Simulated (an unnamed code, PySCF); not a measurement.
Molecule: dimethoxysilane, C2H8O2Si, net charge 0, singlet state. SMILES: CO[SiH2]OC
Coordinates optimised at B3LYP-D3(BJ)/def2-TZVP (unnamed code):
```xyz
13

Si    -0.0419     0.7340     0.5386
O     -1.1044    -0.5123     0.6294
C     -2.0192    -0.8560    -0.4009
O      1.1035     0.5285    -0.6175
C      2.0958    -0.4868    -0.5843
H      0.5768     0.7883     1.8792
H     -0.7347     1.9805     0.1524
H     -1.5022    -1.3183    -1.2460
H     -2.7365    -1.5685     0.0058
H     -2.5633     0.0227    -0.7618
H      1.6610    -1.4669    -0.7976
H      2.8407    -0.2584    -1.3462
H      2.5921    -0.5288     0.3904
```
Charge 0, spin multiplicity 1.

PBE beside other levels, property by property. Valence correlation only, unless marked. Open shells are spin-unrestricted. Spin-orbit coupling is left out. No relativistic terms. CBS(X,Y): correlation extrapolated as X^-3; Hartree-Fock from the larger set. The bracket is a focal-point correction in the basis named. Rows marked 298 K are enthalpies with B3LYP-D3(BJ) harmonic zero-point and thermal terms. Atomisation energies are electronic, to ground-state atoms; the column to compare with has the core term from cc-pwCVTZ added, other frozen-core levels have none. Frequencies are from the unnamed code or PySCF. The coupled-cluster column (unnamed code) is a level with limits of its own: RI-MP2/CBS(cc-pV(T+d)Z,cc-pV(Q+d)Z)+[CCSD(T)-MP2]/cc-pV(T+d)Z.

| property | PBE/def2-TZVPD (unnamed code) | r2SCAN/def2-TZVPD (unnamed code) | r2SCAN-D4/def2-TZVPD (unnamed code + dftd4) | wB97M-V/def2-TZVPD (unnamed code) | coupled cluster |
|---|---|---|---|---|---|
| H-Si bond dissociation enthalpy, 298 K, to CO[SiH]OC + H atom (kcal/mol) | 88.5 | 90.8 | 91.0 | 97.0 | 98.1 |
| atomisation energy (kcal/mol) | 1174.3 | 1166.3 | 1167.7 | 1169.8 | 1175.2 |
| proton affinity at O, enthalpy at 298 K, to CO[SiH2][OH+]C (kcal/mol) | 189.6 | 190.1 | 189.9 | 188.3 | 191.2 |
| C-H bond dissociation enthalpy, 298 K, to [CH2]O[SiH2]OC + H atom (kcal/mol) | 91.8 | 91.2 | 91.3 | 96.0 | 97.8 |
| C-O bond dissociation enthalpy, 298 K, to CO[SiH2][O] + [CH3] (CH3) (kcal/mol) | 88.4 | 84.0 | 84.5 | 92.9 | 94.9 |
| O-Si bond dissociation enthalpy, 298 K, to CO[SiH2] + C[O] (kcal/mol) | 106.4 | 108.2 | 108.8 | 117.0 | 120.6 |

As the rows show:
- H-Si bond dissociation enthalpy, 298 K, to CO[SiH]OC + H atom: PBE lies 9.6 kcal/mol below coupled cluster.
- atomisation energy: PBE lies 0.9 kcal/mol below coupled cluster.
- proton affinity at O, enthalpy at 298 K, to CO[SiH2][OH+]C: PBE lies 1.6 kcal/mol below coupled cluster.
- C-H bond dissociation enthalpy, 298 K, to [CH2]O[SiH2]OC + H atom: PBE lies 6.0 kcal/mol below coupled cluster.
- C-O bond dissociation enthalpy, 298 K, to CO[SiH2][O] + [CH3] (CH3): PBE lies 6.5 kcal/mol below coupled cluster.
- O-Si bond dissociation enthalpy, 298 K, to CO[SiH2] + C[O]: PBE lies 14.2 kcal/mol below coupled cluster.
